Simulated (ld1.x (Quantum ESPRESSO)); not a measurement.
Ranking TM semilocal potentials for neptunium (Np)

All share these settings but for the change named:

ld1.x (Quantum ESPRESSO) 7.5 input, shortened:

```
&input
   title='Np', zed=93., rel=1, dft='PBE', iswitch=3,
   config='[Rn] 5f4 6d1.5 7s1.5 7p0'
 /
 &inputp
   pseudotype=1, tm=.true., lloc=3,
   nlcc=.false.
 /
4
7S  1  0   1.50   0.00  3.15  3.15  0.0
6P  2  1   6.00   0.00  2.05  2.05  0.0
6D  3  2   1.50   0.00  3.30  3.30  0.0
5F  4  3   4.00   0.00  1.15  1.15  0.0
 &test
   configts(1)='5f4 6p6 6d1.5 7s1.5 7p0'
 /
```

Cutoff: the first of the cutoffs (Ry, on a coarse ladder) from which the occupation-weighted sum of valence levels, in a spherical-Bessel basis at the reference potential, stays within 10 and 1 mRy of its value at 400 Ry; the density cutoff is not measured.

The base gives 140 Ry.

Of 8 variants that were run, those that failed, showed a ghost or another fault, or gave nearly equal values are left out.

A variant can come out equal or close to the base.

Rank these variants from softest to hardest (loose cutoff).
A. wave 5f (bound): rc 1.15 bohr becomes 5f (bound): rc 1.02 bohr
B. wave 5f (bound): rc 1.15 bohr becomes 5f (bound): rc 1.30 bohr
C. wave 5f (bound): rc 1.15 bohr becomes 5f (bound): rc 1.76 bohr
D. wave 5f (bound): rc 1.15 bohr becomes 5f (bound): rc 0.86 bohr
E. wave 5f (bound): rc 1.15 bohr becomes 5f (bound): rc 1.20 bohr

C (90 Ry), B (120 Ry), E (140 Ry), A (160 Ry), D (300 Ry).

Timing: 6 timed runs behind this took 2.5 to 4.8 s of wall time each (median 2.6 s), on one thread (processor not recorded).
